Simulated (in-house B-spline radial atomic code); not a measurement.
Fr⁸⁺. Computed with a B-spline radial atomic code. Model: all-electron spherical atom, spin shells full or empty, radial basis limit, no spin-orbit coupling, Breit or QED, empty-state partial waves extrapolated as (l+1/2)^-4, RPA, G0W0 and static COHSEX of the highest shell as one setting changes (uncorrelated shells keep exact exchange).

In a row where one electron alone is correlated, RPA and GW hold only self-correlation.

Without the two-electron picture change, core correlation of heavy ions comes too large.

Given: element Fr; charge 8; filled core Xe; hamiltonian one-electron scalar X2C; mean-field start PBE0; highest l of empty states 9; nuclear rms radius 5.6951 fm; highest mean-field shell 6s up.

Shell: 4f 7 7, 5d 5 5, 6s 1 0 (electrons up and down).

```
lowest nl shells left uncorrelated  RPA correlation energy (hartree)  G0W0 level (eV)  G0W0 minus most complete (meV)  COHSEX level (eV)
                                 0                           -7.1826          -123.43                               0            -125.34
                                 1                           -6.9173          -123.43                             0.3            -125.34
                                 2                           -6.6972          -123.43                            -1.6            -125.34
                                 3                           -6.0627          -123.43                             0.6            -125.34
                                 4                           -5.8604          -123.44                            -7.6            -125.35
                                 5                           -5.2318          -123.43                            -4.7            -125.35
                                 6                                 ?                ?                               ?                  ?
                                 7                           -3.9936          -123.45                           -24.4            -125.41
                                 8                           -3.4271          -123.45                           -24.1            -125.41
                                 9                           -2.4673           -123.4                              32            -125.33
                                10                           -1.1024          -123.16                           267.1            -124.97
                                11                                 ?                ?                               ?                  ?
                                12                          -0.58265          -123.11                           322.2             -124.9
                                13                         -0.014876          -121.54                          1882.8            -122.38
```

(1) What follows for lowest nl shells left uncorrelated = 11?

(2) What follows for lowest nl shells left uncorrelated = 6?

Results:

(1) RPA correlation energy -0.97057 hartree; G0W0 level -123.22 eV; G0W0 minus most complete 208.6 meV; COHSEX level -125.09 eV.

(2) RPA correlation energy -4.1816 hartree; G0W0 level -123.41 eV; G0W0 minus most complete 14.8 meV; COHSEX level -125.32 eV.

Timing: 14 timed runs behind this took 1.6 to 13 s of wall time each (median 7.3 s), on one thread of Arm Neoverse V1. The hosts were shared with other jobs, which can slow a run.
